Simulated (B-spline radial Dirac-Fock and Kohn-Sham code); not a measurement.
## Md⁷⁺: photoemission with 548 eV photons

System: Md⁷⁺, configuration [Rn] 5f8.

Calculated with a radial finite-basis atomic code, using Dirac-Hartree-Slater photoionisation with all multipoles and Dirac-Fock thresholds. The asymmetry parameter β is from the dipole term alone. Kinetic energies are from the vacuum level. Open shells are spread statistically over j, without multiplet splitting.

| subshell | electrons | binding (eV) | kinetic (eV) | σ (kb) | β |
| --- | --- | --- | --- | --- | --- |
| O2 (5p1/2) | 2 | 512.8 | 35.15 | 39.4 | 0.69 |
| O3 (5p3/2) | 4 | 409.4 | 138.6 | 151 | -0.23 |
| O4 (5d3/2) | 4 | 279.4 | 268.6 | 96.1 | -0.65 |
| O5 (5d5/2) | 6 | 263.6 | 284.4 | 174 | -0.05 |
| O6 (5f5/2) | 3.43 | 120.0 | 428.0 | 143 | 0.32 |
| O7 (5f7/2) | 4.57 | 117.3 | 430.7 | 194 | 0.40 |
| P1 (6s) | 2 | 173.2 | 374.8 | 12.6 | 0.74 |
| P2 (6p1/2) | 2 | 141.5 | 406.5 | 8.56 | 0.01 |
| P3 (6p3/2) | 4 | 119.0 | 429.0 | 38.2 | 0.38 |

Branching ratios of the spin-orbit partners (statistical value in brackets): 5p 3.84 (2.00), 5d 1.81 (1.50), 5f 1.36 (1.33), 6p 4.46 (2.00).

Run: 10 s of CPU time on 1 thread of Neoverse-N1 (shared host), peak memory 0.43 GiB.
